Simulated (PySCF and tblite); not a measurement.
Computed ¹H and ¹³C shifts (ppm) of 4 molecules with 11 carbons each, averaged over conformers at 298.15 K: GIAO PBE0/6-31G* on GFN2-xTB geometries, unscaled, against TMS (¹H), TMS (¹³C) at the same level; H on other atoms than carbon is left out (PySCF, tblite).

P. ¹H: 8.22 (2H), 7.63 (1H), 7.58 (2H), 3.01 (2H), 1.94 (2H), 1.58 (2H), 1.07 (3H) ¹³C: 189.7 (1C), 130.1 (1C), 126.6 (1C), 123.7 (2C), 122.4 (2C), 39.3 (1C), 27.6 (1C), 24.4 (1C), 15.8 (1C)
Q. ¹H: 7.27 (1H), 7.17 (1H), 7.06 (1H), 4.23 (1H), 3.70 (1H), 2.97 (1H), 2.88 (1H), 1.34 (3H), 1.33 (3H) ¹³C: 143.7 (1C), 141.1 (1C), 133.9 (1C), 121.7 (1C), 117.9 (1C), 115.1 (1C), 42.4 (1C), 40.5 (1C), 38.0 (1C), 25.9 (1C), 25.4 (1C)
R. ¹H: 7.25 (1H), 7.23 (1H), 6.96 (1H), 6.90 (1H), 3.02 (2H), 2.95 (3H), 2.94 (2H), 1.78 (2H), 1.64 (2H) ¹³C: 144.3 (1C), 129.4 (1C), 124.1 (1C), 121.0 (1C), 115.6 (1C), 111.6 (1C), 54.9 (1C), 42.2 (1C), 36.5 (1C), 30.8 (1C), 27.7 (1C)
S. ¹H: 7.94 (2H), 7.69 (1H), 7.60 (2H), 7.43 (1H), 7.39 (1H), 7.04 (1H) ¹³C: 179.4 (1C), 144.7 (1C), 133.4 (1C), 132.1 (1C), 128.2 (1C), 125.4 (1C), 124.8 (2C), 122.1 (2C), 119.8 (1C)

The molecules:
1. C11H8OS, SMILES O=C(c1ccccc1)c1cccs1
2. C₁₁H₁₄O, SMILES CCCCC(=O)c1ccccc1
3. C₁₁H₁₄S, SMILES CC(C)c1ccc2c(c1)[C@H](S)C2
4. C11H15N, SMILES CN1CCCCc2ccccc21

(1) Which spectrum belongs to which molecule?

Unscaled shifts at such levels can be off by 15 ppm or more for ¹³C and 0.8 ppm for ¹H.

For scale, the study of O=C(c1ccccc1)c1cccs1 took 2.5 min on 1 thread of Intel Xeon Platinum 8259CL @ 2.50GHz, shared host (rough), launched as `OMP_NUM_THREADS=1 python ens_run.py task.json out`.

## Answers

(1) P is 2; Q is 3; R is 4; S is 1.

Assigned:
1. [O:1]=[C:2]([c:3]1[cH:4][cH:5][cH:6][cH:7][cH:8]1)[c:9]1[cH:10][cH:11][cH:12][s:13]1: ¹³C: 179.4 (C2), 144.7 (C9), 133.4 (C3), 132.1 (C12), 128.2 (C10), 125.4 (C6), 124.8 (C4/C8), 122.1 (C5/C7), 119.8 (C11) ppm.
2. [CH3:1][CH2:2][CH2:3][CH2:4][C:5](=[O:6])[c:7]1[cH:8][cH:9][cH:10][cH:11][cH:12]1: ¹³C: 189.7 (C5), 130.1 (C7), 126.6 (C10), 123.7 (C8/C12), 122.4 (C9/C11), 39.3 (C4), 27.6 (C3), 24.4 (C2), 15.8 (C1) ppm.
3. [CH3:1][CH:2]([CH3:3])[c:4]1[cH:5][cH:6][c:7]2[c:8]([cH:9]1)[C@H:10]([SH:11])[CH2:12]2: ¹³C: 143.7 (C8), 141.1 (C4), 133.9 (C7), 121.7 (C5), 117.9 (C6), 115.1 (C9), 42.4 (C12), 40.5 (C10), 38.0 (C2), 25.9 (C3), 25.4 (C1) ppm.
4. [CH3:1][N:2]1[CH2:3][CH2:4][CH2:5][CH2:6][c:7]2[cH:8][cH:9][cH:10][cH:11][c:12]21: ¹³C: 144.3 (C12), 129.4 (C7), 124.1 (C8), 121.0 (C10), 115.6 (C9), 111.6 (C11), 54.9 (C3), 42.2 (C1), 36.5 (C6), 30.8 (C4), 27.7 (C5) ppm.
